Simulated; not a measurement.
Th33+, 57 electrons, occupied as [Kr] 4d10 4f11. All-electron calculation, scalar-relativistic Kohn-Sham, LB94 model potential, spin-polarised, spherical densities, finite nucleus; open shells are filled with parallel spins first (spin-orbit coupling, left out, can overturn this in heavy ions); Fermi nuclear charge, rms radius 5.7848 fm. Program: a radial shooting solver on a logarithmic mesh with Libxc functionals.

X-ray form factor f0, the Fourier transform of the density (f0(0) = 57):

| sin(theta)/lambda (1/angstrom) | f0 (electrons) |
|---|---|
| 0.05 | 56.918 |
| 0.1 | 56.671 |
| 0.15 | 56.264 |
| 0.2 | 55.702 |
| 0.25 | 54.990 |
| 0.3 | 54.140 |
| 0.4 | 52.062 |
| 0.5 | 49.565 |
| 0.6 | 46.759 |
| 0.8 | 40.673 |
| 1 | 34.635 |
| 1.25 | 28.045 |
| 1.5 | 22.990 |
| 2 | 17.014 |

Time and hardware: the calculation behind this took 0.23 s of wall time on one thread (processor not recorded).
